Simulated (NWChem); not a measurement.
```csv
,SMILES,formula,geometry optimised at
A,[NH]=[Zr]([NH2])[Cl],ZrN2H3Cl,PBE0/def2-SVP
B,[Ti](=[NH])([NH2])[F],TiN2H3F,PBE0/def2-SVP
C,O[SiH](O)S,SiH4SO2,PBE0/def2-SVP
D,[Ag]([CH3])<-[NH3],CH6AgN,PBE0/def2-SVP
```

Q: Rank by dipole moment, lowest first, as NWChem gives it at MPW1K/def2-SVP; def2 core potentials past Kr. Flexible species stand in one conformer each, which need not be the lowest.

A: C (0.84 D), B (1.72 D), A (3.47 D), D (6.79 D)
